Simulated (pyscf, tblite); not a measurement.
# Routes from H₂C=CH–CH₂⁻ (SMILES C=C[CH2-])

Candidate steps break at most two bonds and form at most two. Each was searched with GFN2-xTB (tblite) first. Optimised with ωB97X-D3(BJ)/def2-SVPD in PySCF. Correlated levels are frozen-core, on RHF or UHF. ΔMP2 is the change of the MP2 total energy from the triple- to the quadruple-zeta basis. Energies: CCSD(T)/def2-TZVPPD + ΔMP2(QZVPPD), kJ/mol, from the reactant's lowest minimum found, singlet surface.

| products | type | ΔE‡ | ΔE | ΔG‡ 298 K | ΔG‡ 900 K | ν‡ (cm⁻¹) |
|---|---|---|---|---|---|---|
| cyclic C₃H₅- (SMILES [CH-]1CC1) | ring closure | 247.8 | +122.5 | 240.7 | 243.8 | 854i |
| H₂C=C⁻–CH₃ | hydrogen shift | 250.1 | +58.4 | 236.4 | 236.1 | 1641i |

Candidates for which no direct saddle was found, with how the search ended (this doesn't prove that none exists):
- SMILES C1=CC1 + H⁻: saddle found joins the same species on both sides

Plain bond fissions and candidates not yet searched are not listed, and one of them may be faster. Each barrier is that of the saddle found; lower ones may exist. The CCSD(T) − MP2 part came from the unnamed code, without density fitting, on the same reference.
